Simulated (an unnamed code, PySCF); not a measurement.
Ge(H)2(Et)(OH) (C2H8GeO), SMILES [GeH2]([CH2]C)[OH]. Atoms are numbered in the order given.

```xyz
12

Ge     0.5157     0.4003     0.1735
O      1.3104    -1.1518    -0.2320
C     -1.3001     0.3973    -0.5493
C     -2.1190    -0.7987    -0.0801
H      1.4000     1.4755    -0.4786
H      0.4881     0.5599     1.7139
H      1.1016    -1.8475     0.3988
H     -1.2111     0.4050    -1.6480
H     -1.7817     1.3491    -0.2677
H     -2.2509    -0.7986     1.0143
H     -3.1244    -0.8103    -0.5296
H     -1.6262    -1.7453    -0.3533
```
Charge 0, spin multiplicity 1.

The structure is a stationary point at PBE0-D3(BJ)/def2-SVP. The structure was generated by enumeration, and PubChem lists no compound with its InChIKey, so it may never have been made. Other conformers were not sampled.

Two levels are set side by side: PBE-D3(BJ)/def2-SVP (unnamed code) and PBE0-D3(BJ)/def2-SVP (unnamed code). Each level has its own optimised geometry; the coordinates shown are those of the second. Frequencies come from the Hessian of PySCF at each geometry. Differences are taken from unrounded values.

```csv
quantity,PBE0-D3(BJ),PBE-D3(BJ),PBE-D3(BJ) minus PBE0-D3(BJ)
mean bond length (Å),1.348,1.359,0.012
bond Ge1–O2 (Å),1.790,1.812,0.022
bond Ge1–C3 (Å),1.954,1.973,0.018
bond C3–C4 (Å),1.524,1.531,0.008
bond Ge1–H5 (Å),1.537,1.549,0.012
bond Ge1–H6 (Å),1.549,1.563,0.014
bond O2–H7 (Å),0.962,0.974,0.012
bond C3–H8 (Å),1.102,1.110,0.008
bond C3–H9 (Å),1.103,1.111,0.008
bond C4–H10 (Å),1.102,1.110,0.008
bond C4–H11 (Å),1.101,1.110,0.008
bond C4–H12 (Å),1.102,1.110,0.008
highest harmonic wavenumber (cm⁻¹),3921,3742,-179
mean harmonic wavenumber (cm⁻¹),1385,1339,-46
zero-point energy (kcal/mol),59.40,57.42,-1.98
```

Exact exchange shortens and stiffens bonds; PBE has none. Differences between two approximate levels are no errors against the true value.
